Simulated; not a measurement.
Start from `CC[SiH2][TeH]` and change one atom or group to get `CC[SiH2][AlH2]`.

PBE0-D4/def2-TZVP geometries, multiplicity 1. Each molecule was computed in one conformer, which needn't be the lowest.

Elements past krypton have def2 core potentials.

| property | `CC[SiH2][TeH]` |
| --- | --- |
| LUMO energy (ωB97M-V/def2-TZVPP) / eV | 1.34 |
| HOMO energy (PBE/def2-TZVPP) / eV | -5.37 |
| HOMO–LUMO gap (PBE0/def2-TZVPP) / eV | 5.94 |
| size of the dipole moment (ωB97M-V/def2-TZVPP) / D | 1.53 |
| LUMO energy (B3LYP/def2-TZVPP) / eV | -0.69 |
| size of the dipole moment (PBE/def2-TZVPP) / D | 1.45 |

**Question.** Give the same properties after the change, and the shifts. (Best estimate.)

**Answer.** The calculation gave: 
```
                                          property  `CC[SiH2][AlH2]`  shift
             LUMO energy (ωB97M-V/def2-TZVPP) / eV             -0.34  -1.68
                 HOMO energy (PBE/def2-TZVPP) / eV             -6.17  -0.80
              HOMO–LUMO gap (PBE0/def2-TZVPP) / eV              5.28  -0.66
size of the dipole moment (ωB97M-V/def2-TZVPP) / D              0.90  -0.63
               LUMO energy (B3LYP/def2-TZVPP) / eV             -2.15  -1.46
    size of the dipole moment (PBE/def2-TZVPP) / D              1.00  -0.45
```

With PBE0 the HOMO falls by 0.85 eV and the LUMO falls by 1.50 eV, so the gap narrows by about 0.65 eV. PBE moves the HOMO by -0.80 eV and ωB97M-V by -0.76 eV. Dipoles are sizes alone; their direction can turn.

B3LYP here is the variant with VWN-RPA as its local correlation; programs differ in this.

Spin–orbit coupling is left out; it splits and shifts lone-pair levels of the heavy atoms by tenths of an eV.

Positive LUMOs are unbound, so they and the gaps depend on the basis.

Wall times of runs on species here (12 to 13 atoms): PBE0-D4/def2-TZVPP single point (2 runs), 1.9 to 3.4 s each; wB97M-V/def2-TZVPP single point (2 runs), 6.5 to 13 s each; PBE0-D4/def2-TZVP relaxation (2 runs), 17 to 33 s each. They ran on 4 threads of Arm Neoverse V1 or Intel Xeon Platinum 8559C. The hosts were shared, and the program was a development build.
